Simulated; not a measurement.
Reactions of CH6SeSn (`C[Se][SnH3]`).

Program: an electronic-structure code. Geometries: PBE0-D4/def2-TZVP. ΔE: electronic, gas phase. CCSD(T)/CBS adds triple-zeta CCSD(T) − MP2 to the extrapolated MP2 energy (def2 sets, frozen cores). Elements past krypton have def2 core potentials. For Br, Se, Sn outer-core shells are correlated without core-valence functions, which leaves a few kJ/mol of doubt a bond. Scalar relativity is left out up to krypton. Each species was taken in one conformer, which may not be the lowest.

(1) Order these by ΔE at CCSD(T)/CBS, lowest first. (An estimate is asked.)
A. `C[Se][SnH3]` + `C=C(CCl)[SiH2]F` → `C[Se][SnH2][Cl]` + `C=C(C)[SiH2]F`
B. `C[Se][SnH3]` + `O[SiH2][SiH3]` → `[SiH3][SiH2][O][SnH3]` + `C[SeH]`
C. `C[Se][SnH3]` + `N#CS[SiH3]` → `[SiH3][S][SnH3]` + `C[Se]C#N`
D. `C[Se][SnH3]` + `C[O][ZnH]` → `C[O][SnH2][Se]C` + `[ZnH2]`
E. `C[Se][SnH3]` + `C=CCC#N` → `C[Se]CC#N` + `C=[CH][SnH3]`
F. `C[Se][SnH3]` + HBr → `[Br][SnH3]` + `C[SeH]`

Largest T1 diagnostic: 0.017, for `C[O][ZnH]`.

Results:

(1) A (-1.70 eV), F (-0.30 eV), C (-0.07 eV), D (+0.17 eV), B (+0.39 eV), E (+1.11 eV).

Wall-clock times of runs on species here: PBE0-D4/def2-TZVP vibrational analysis (12 runs), 3.5 s to 2.9 min each. They ran on 2 to 4 threads of various AMD EPYC, Arm Neoverse and Intel Xeon processors (where recorded). Some shared hosts; development build.
